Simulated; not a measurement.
Tc2+, configuration [Kr] 4d5. All-electron calculation, Dirac Kohn-Sham, PBEsol, spin-unpolarised, spherical densities, finite nucleus; open shells fill j = l - 1/2 first; Fermi nuclear charge, rms radius 4.4112 fm. Program: a radial shooting solver on a logarithmic mesh with Libxc functionals.

Radial electron density D(r) = 4 pi r^2 rho(r):

| r (bohr) | D(r) (e/bohr) |
|---|---|
| 0.005749 | 16.70 |
| 0.007668 | 24.47 |
| 0.01031 | 34.26 |
| 0.01375 | 44.22 |
| 0.01834 | 52.09 |
| 0.02446 | 54.95 |
| 0.03289 | 51.81 |
| 0.04386 | 47.10 |
| 0.0585 | 48.75 |
| 0.07802 | 59.30 |
| 0.1041 | 67.58 |
| 0.1399 | 59.56 |
| 0.1866 | 44.95 |
| 0.2489 | 45.45 |
| 0.332 | 52.19 |
| 0.4463 | 39.28 |
| 0.5953 | 18.70 |
| 0.794 | 12.36 |
| 1.059 | 12.60 |
| 1.412 | 8.538 |
| 1.899 | 3.512 |
| 2.533 | 1.043 |
| 3.378 | 0.2140 |
| 4.505 | 0.02415 |
| 6.057 | 0.0009601 |

D(r) has 4 maxima, at r = 0.0243, 0.107, 0.329, 0.978 bohr, and minima at 0.0487, 0.212, 0.794 bohr, inside which lie 2.06, 11.09, 29.20 electrons.

Timing: the calculation behind this took 0.12 s of wall time on one thread (processor not recorded).
